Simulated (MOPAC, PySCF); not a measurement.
[Zn(N(CH3)2)2], neutral singlet in the gas phase. 

Cartesian coordinates (Å):
```xyz
19

Zn     0.0583    -0.0526    -0.3436
N      1.8297    -0.1736     0.0339
C      2.5337     0.8274     0.7987
C      2.7044    -1.1223    -0.6114
H      3.1629     0.3707     1.6061
H      3.2320     1.4493     0.1775
H      1.8307     1.5275     1.2961
H      3.4160    -0.6463    -1.3377
H      3.3417    -1.6737     0.1278
H      2.1296    -1.8871    -1.1741
N     -1.7319     0.0856    -0.6098
C     -2.6935    -0.6819     0.1445
C     -2.3040     0.7597    -1.7498
H     -3.5259    -0.0410     0.5354
H     -3.1843    -1.4920    -0.4581
H     -2.2239    -1.1704     1.0235
H     -2.7663     0.0577    -2.4940
H     -3.1173     1.4707    -1.4506
H     -1.5414     1.3542    -2.2948
```
Charge 0, multiplicity 1.

All levels are single points at this geometry (PBE-D3(BJ)/def2-SVP); Pople sets use spherical d functions. Orbital energies aren't observables, and empty levels follow the basis.

| level | HOMO (eV) | LUMO (eV) | gap (eV) | dipole (D) | vertical IE, Delta-SCF (eV) |
|---|---|---|---|---|---|
| TPSSh-D3(BJ)/def2-TZVP in PySCF | -5.04 | -0.58 | 4.46 | 0.20 | – |
| B3LYP/6-31G* (LANL2DZ on Zn) in PySCF | -5.18 | -0.35 | 4.83 | 0.24 | 7.05 |
| HF/3-21G in PySCF | -8.40 | 2.58 | 10.99 | 0.42 | – |
| AM1 in MOPAC | -8.65 | 0.79 | 9.44 | 0.35 | – |
| PM3 in MOPAC | -8.52 | -0.01 | 8.52 | 0.21 | – |
| PM6 in MOPAC | -7.71 | 0.28 | 7.99 | 0.39 | – |
